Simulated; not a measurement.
These are the eigenvalues of the occupied orbitals of an atom or ion with whole-number occupations (eV). Method: scalar-relativistic Kohn-Sham, PBE, spin-polarised, spherical densities, finite nucleus; Fermi nuclear charge, rms radius of each element as measured or else 0.836 A^(1/3) + 0.57 fm; computed with a radial shooting solver on a logarithmic mesh with Libxc functionals.

1s up: -98596.31
1s down: -98596.25
2s up: -17992.10
2s down: -17992.08
2p up: -15270.09
2p down: -15270.05
3s up: -4445.982
3s down: -4445.946
3p up: -3675.849
3p down: -3675.808
3d up: -2936.177
3d down: -2936.139
4s up: -1093.309
4s down: -1093.248
4p up: -841.0181
4p down: -840.9538
4d up: -563.2930
4d down: -563.2209
4f up: -260.6090
4f down: -260.5293
5s up: -245.0787
5s down: -244.9032
5p up: -171.3535
5p down: -171.1693
5d up: -89.5693
5d down: -89.1744
6s up: -62.6410
6s down: -60.9196
6p up: -45.5802

Which element is it, and in what charge state? The configuration may be excited. Open shells, if any, are filled with parallel spins first.

Answer. Z = 86, radon, charge +4: Rn4+ in [Hg] 6p2. The list shows which subshells hold electrons but not how many an open one holds; the 1s level, -3623.3 hartree, gives Z - s = 85.1 by -(Z - s)^2/2, which with screening and relativity narrows Z to a few neighbours, and the depths of the outer levels then fix element, charge and occupations together.

Cost: the run behind this took 0.28 s on one thread (processor not recorded).
